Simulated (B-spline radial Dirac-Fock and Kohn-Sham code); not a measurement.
## 3d5/2 emission of Md⁷⁺

System: Md⁷⁺, [Rn] 5f8.

Calculated with a B-spline atomic structure program, using independent-particle radiative and Coulomb Auger rates from relativistic LDA hole-state orbitals, with Dirac-Fock energies.

| line | multipole | energy (eV) | rate (s⁻¹) | share (%) |
| --- | --- | --- | --- | --- |
| Mζ1 (M5-N3) | E1 | 3191.1 | 1.17e+13 | 2.51 |
| Mα2 (M5-N6) | E1 | 4001.8 | 2.03e+13 | 4.35 |
| Mα1 (M5-N7) | E1 | 4020.8 | 3.97e+14 | 85.2 |
| M5-O3 | E1 | 4336.9 | 2.96e+12 | 0.635 |
| M5-O6 | E1 | 4626.2 | 1.60e+12 | 0.343 |
| M5-P3 | E1 | 4627.3 | 6.28e+11 | 0.135 |
| M5-O7 | E1 | 4628.9 | 3.15e+13 | 6.76 |

The listed lines hold 100.0 % of the radiative rate. The radiative width is 0.307 eV in the length form and 0.307 eV in the velocity form; the two differ because the transition energies are not eigenvalue differences of the potential that gave the orbitals.
